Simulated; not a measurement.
Fr, configuration [Hg] 6p5.5 7s1.5 (fractional occupations, a model configuration).

All-electron calculation, scalar-relativistic Kohn-Sham, BLYP, spin-unpolarised, spherical densities, finite nucleus; Fermi nuclear charge, rms radius 5.6951 fm. Program: a radial shooting solver on a logarithmic mesh with Libxc functionals.

Energy parts (eV):
part                       energy
total                  -659858.86
kinetic                 759046.13
electron-nucleus      -1656709.50
Hartree                 249471.83
exchange-correlation    -11667.33

Orbitals (lengths in bohr, moments of r in powers of bohr; r(90%) holds 90 % of the orbital's charge):
| orbital | occ. | eigenvalue (eV) | <1/r> | r(90%) | <r^4> |
|---|---|---|---|---|---|
| 1s | 2 | -101319.6 | 111.3 | 0.0273 | 2.624e-07 |
| 2s | 2 | -18539.13 | 26.21 | 0.0970 | 0.00003690 |
| 2p | 6 | -15680.04 | 22.50 | 0.0934 | 0.00003193 |
| 3s | 2 | -4574.457 | 9.697 | 0.236 | 0.001310 |
| 3p | 6 | -3768.256 | 8.639 | 0.245 | 0.001506 |
| 3d | 10 | -3006.092 | 8.065 | 0.230 | 0.001158 |
| 4s | 2 | -1107.768 | 4.207 | 0.501 | 0.02747 |
| 4p | 6 | -843.7661 | 3.747 | 0.542 | 0.03739 |
| 4d | 10 | -557.1406 | 3.380 | 0.580 | 0.04838 |
| 4f | 14 | -245.9793 | 3.019 | 0.622 | 0.06423 |
| 5s | 2 | -223.3613 | 1.842 | 1.06 | 0.5591 |
| 5p | 6 | -145.3173 | 1.589 | 1.21 | 0.9430 |
| 5d | 10 | -59.3773 | 1.272 | 1.52 | 2.334 |
| 6s | 2 | -30.0043 | 0.7426 | 2.51 | 17.36 |
| 6p | 5.5 | -13.4806 | 0.5746 | 3.26 | 49.60 |
| 7s | 1.5 | -2.5862 | 0.2426 | 7.60 | 1431 |

The highest occupied level is 7s at -2.586 eV. Summed over all electrons, <r^2> = 107.4 bohr^2, which gives a Langevin (diamagnetic) susceptibility term of -85 x 10^-6 cm^3/mol. The density falls to 0.001 e/bohr^3 at r = 5.29 bohr.

Timing: the run behind this took 0.16 s of wall time on one thread of Arm Neoverse V2. The host was shared, so the time is rough.
